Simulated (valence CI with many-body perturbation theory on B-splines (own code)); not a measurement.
**Hs68+: what the settings do**

Calculated by relativistic CI+MBPT: four valence electrons over a frozen Dirac-Fock core [Kr], a basis of 6 s, 6 p, 5 d, 5 f, 1 g functions for each j, with the one-electron correlation potential Σ1, the two-electron term Σ2, the three-electron term Σ3, Breit, model QED; selected CI, second order for the rest, scaled by the run's own slope (own B-spline code, finite nucleus).

The last digits are not significant, and no measured levels were compared; by estimate large intervals hold to a few tenths of a per cent, small ones and those within an open d or f shell to about a per cent. The list stops below the first excitations out of the core. Only levels of the ground parity were solved; by the run's estimate the other parity begins above the list, which can be wrong where configurations are misplaced.

The reference run has the lowest level (4d3/2^4) J=0 and an ionisation energy of 5024.43 eV. Its largest variational space holds 7066 state functions.

Levels are named by their leading jj configuration (3d3/2^4 stands for four electrons in 3d with j = 3/2), which in mixed levels can hold well under half, so a name can repeat and another be missing.

Changed runs:
A. hole-hole ladder in Σ2 on → off
B. size limit of the variational space 10000 → 3000; cutoff of virtual states (hartree) 23328 → 17280
C. orbitals per symmetry with explicit Σ2 and valence Breit (the others get mean screening factors) 5 → 7
D. scale of Σ1 1 → 2 (bad on purpose)

Excitation energies of the reference run in cm⁻¹, and shifts in cm⁻¹:

```csv
Level,Reference,A,B,C,D
(4d3/2^3 4d5/2) J=1,1015060,-2731,-3.3,+3.6,+2244
(4d3/2^3 4d5/2) J=4,1082470,-3848,-5.9,+0.9,+2249
(4d3/2^3 4d5/2) J=2,1104280,-1800,-5.4,+1.3,+2257
(4d3/2^3 4d5/2) J=3,1119040,-2568,-6.1,+1.0,+2260
Ionisation energy (eV),5024.43,-0.62,-0.00054,+0.00071,+3.28
```

Run times: 5 timed runs behind this took 31 to 35 s of wall time each (median 34 s), on one thread of Arm Neoverse V1. The hosts were shared with other jobs, which can slow a run.
